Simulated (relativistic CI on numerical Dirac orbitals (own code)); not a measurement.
Radial Dirac CI calculation of Mo2+: levels, rates and radial parameters.

Command:

```sh
python run_levels.py task.json out
```

Input:

```
atom Mo  Z=42  charge=2  electrons=40
nucleus A=98  rms_radius_fm=4.4091
hamiltonian dirac-coulomb  breit=on  qed=on  c_scale=1
orbitals kli  potential=per-configuration
slater_scale 0.85
correlation p86
mixing on
configurations
  [Kr] 4d4
  [Kr] 4d3 5s
  [Kr] 4d3 5p
  [Kr] 4d2 5s2
  [Kr] 4d3 4f
  [Kr] 4d2 5s 5p
  [Kr] 4d3 5d
  [Kr] 4d3 6s
  [Kr] 4d3 6p
  [Kr] 4d2 4f2
  [Kr] 4d3 7s
  [Kr] 4d3 6d
  [Kr] 4d3 7p
  [Kr] 4d3 5f
  [Kr] 4d3 5g
  [Kr] 4d2 5p2
  [Kr] 4d3 7d
  [Kr] 4d3 6f
  [Kr] 4d2 5s 6s
  [Kr] 4d2 4f 5s
end
```

Hardware: one thread of Intel Xeon Platinum 8259CL, on a shared host. Rates were computed among at most 500 levels.

Q: How large is the problem, and how long does it take?

A: 2689 determinants at the lowest M give 2689 levels; 201 SCF iterations in all; about 5.2 s of CPU and 0.2 GiB at the peak.
